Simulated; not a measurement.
Species: H$_{2}$F$_{3}$, charge -1, multiplicity 1. It need not be the lowest isomer of its formula. 
Structure (B3LYP-D3(BJ)/def2-TZVP minimum search):
SMILES: F.F.[F-]
```xyz
5

F      0.0970    -0.2137    -0.6592
F      1.9022    -0.5128     0.8275
H      1.1183    -0.3785     0.1986
F     -2.0018     0.7322    -0.1507
H     -1.0951     0.3274    -0.3560
```
Charge -1, spin multiplicity 1.

Basis-set convergence of Hartree-Fock and CCSD(T) correlation energies (hartree) with the program. Cores are frozen in the correlated levels unless marked. No spin-orbit coupling. Non-relativistic.

```json
[
 {"basis": "aug-cc-pVDZ", "functions": "87", "E(HF)": "-299.60186", "E(corr, CCSD(T))": "-0.71009"},
 {"basis": "aug-cc-pVTZ", "functions": "184", "E(HF)": "[?]", "E(corr, CCSD(T))": "[?]"}
]
```

Problem. Fill in the missing entries.

Solution. 
- aug-cc-pVTZ, E(HF): -299.68067
- aug-cc-pVTZ, E(corr, CCSD(T)): -0.88631
